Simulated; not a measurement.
Cl₂H₂Sn (`[Cl][SnH2][Cl]`). Charge 0, multiplicity 1. Sn takes the def2 core potential.

Z-matrix (Å, degrees):
```
Sn
Cl 1 2.316
Cl 1 2.316 2 106.5
H 1 1.695 2 107.8 3 -115.4
H 1 1.695 2 107.8 3 115.4
```

(1) What are the harmonic wavenumbers in cm⁻¹ at PBE0-D4/def2-TZVP (finite differences of forces, unscaled)? (Estimate.)

(2) Is this a minimum?

(3) Give the ideal-gas thermochemistry at 298.15 K and 1 bar (rigid rotor, harmonic oscillator; point group C2v, symmetry number 2).

Answers

(1) Computed: 114, 379, 382, 422, 509, 639, 673, 1984, 1998.

(2) Yes, all 9 modes are real.

(3) Zero-point energy 42.5 kJ/mol; H(298) − E = 58.0 kJ/mol; entropy 314.6 J/(mol·K), of which translation 174.4, rotation 108.7, vibration 31.5; G(298) − E = -35.8 kJ/mol.

Wall-clock times of runs on this molecule (5 atoms): PBE0-D4/def2-TZVP relaxation, 11 s; PBE0-D4/def2-TZVP vibrational analysis, 22 s. They ran on 2 threads (processor not recorded). The program was a development build.
